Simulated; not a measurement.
Species: the magnesium ion Mg4+. Configuration: [He] 2s2 2p4.

Calculated with a radial shooting solver on a logarithmic mesh with Libxc functionals: scalar-relativistic Kohn-Sham, Wu-Cohen GGA, spin-unpolarised, spherical densities, finite nucleus; Fermi nuclear charge, rms radius 3.057 fm.

Energy parts (hartree):
total: -192.13888
kinetic: 192.47380
electron-nucleus: -436.53244
Hartree: 65.67594
exchange-correlation: -13.75619

Orbitals (lengths in bohr, moments of r in powers of bohr; r(max) is where P^2 peaks; r(90%) holds 90 % of the orbital's charge):
orbital,occ.,eigenvalue (hartree),<1/r>,r(max),r(90%)
1s,2,-49.90270,11.63,0.08512,0.233
2s,2,-5.89937,2.252,0.5280,1.02
2p,4,-4.73526,2.156,0.4493,1.01

The highest occupied level is 2p at -128.85 eV. The density falls to 0.001 e/bohr^3 at r = 1.89 bohr.

Timing: the calculation behind this took 0.05 s of wall time on one thread (processor not recorded).
